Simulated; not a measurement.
Lv I, 116 electrons, occupied as [Rn] 5f14 6d10 7s2 7p4 (a chosen configuration; the ground configuration is not known).

Method: scalar-relativistic Kohn-Sham, LDA (Slater exchange, Perdew-Wang correlation), spin-unpolarised, spherical densities, point nucleus; hard spherical wall at 12 bohr; computed with a radial shooting solver on a logarithmic mesh with Libxc functionals.

Energy parts (eV):
| part | energy |
|---|---|
| total | -1411754.26 |
| kinetic | 1994712.25 |
| electron-nucleus | -3880265.94 |
| Hartree | 493110.10 |
| exchange-correlation | -19310.66 |

Orbitals (lengths in bohr, moments of r in powers of bohr; r(max) is where P^2 peaks; r(90%) holds 90 % of the orbital's charge):
| orbital | occ. | eigenvalue (eV) | r(90%) | <r^2> | r(max) | <r^4> |
|---|---|---|---|---|---|---|
| 1s | 2 | -214477.0 | 0.0174 | 0.0001204 | 0.004637 | 4.731e-08 |
| 2s | 2 | -44533.14 | 0.0605 | 0.001748 | 0.03148 | 5.605e-06 |
| 2p | 6 | -32095.74 | 0.0655 | 0.001945 | 0.03034 | 7.710e-06 |
| 3s | 2 | -12034.89 | 0.148 | 0.01153 | 0.09225 | 0.0002034 |
| 3p | 6 | -8744.641 | 0.168 | 0.01457 | 0.1030 | 0.0003332 |
| 3d | 10 | -6982.059 | 0.160 | 0.01255 | 0.08574 | 0.0002729 |
| 4s | 2 | -3508.179 | 0.306 | 0.05157 | 0.2052 | 0.003792 |
| 4p | 6 | -2449.664 | 0.353 | 0.06811 | 0.2349 | 0.006687 |
| 4d | 10 | -1780.749 | 0.372 | 0.07363 | 0.2381 | 0.008162 |
| 4f | 14 | -1178.301 | 0.363 | 0.06590 | 0.1997 | 0.007240 |
| 5s | 2 | -952.1745 | 0.588 | 0.1960 | 0.4071 | 0.05314 |
| 5p | 6 | -596.6565 | 0.697 | 0.2725 | 0.4751 | 0.1040 |
| 5d | 10 | -349.2847 | 0.795 | 0.3463 | 0.5215 | 0.1740 |
| 6s | 2 | -194.8717 | 1.17 | 0.7749 | 0.7939 | 0.8317 |
| 5f | 14 | -125.6197 | 0.955 | 0.4737 | 0.5664 | 0.3614 |
| 6p | 6 | -94.4568 | 1.49 | 1.231 | 0.9733 | 2.157 |
| 6d | 10 | -26.4463 | 2.07 | 2.254 | 1.215 | 8.052 |
| 7s | 2 | -22.2555 | 2.78 | 4.203 | 1.721 | 26.19 |
| 7p | 4 | -5.3909 | 4.54 | 10.57 | 2.496 | 184.1 |
| 7d | 0 | 1.2026 | 8.89 | 42.68 | 5.867 | 2456 |
| 6f | 0 | 3.3303 | 9.75 | 58.40 | 7.755 | 4111 |

The highest occupied level is 7p at -5.391 eV. The density falls to 0.001 e/bohr^3 at r = 4.91 bohr. Summed over all electrons, <r^2> = 96.70 bohr^2, which gives a Langevin (diamagnetic) susceptibility term of -76.6 x 10^-6 cm^3/mol.

The calculation behind this took 0.26 s of wall time on one thread (processor not recorded).
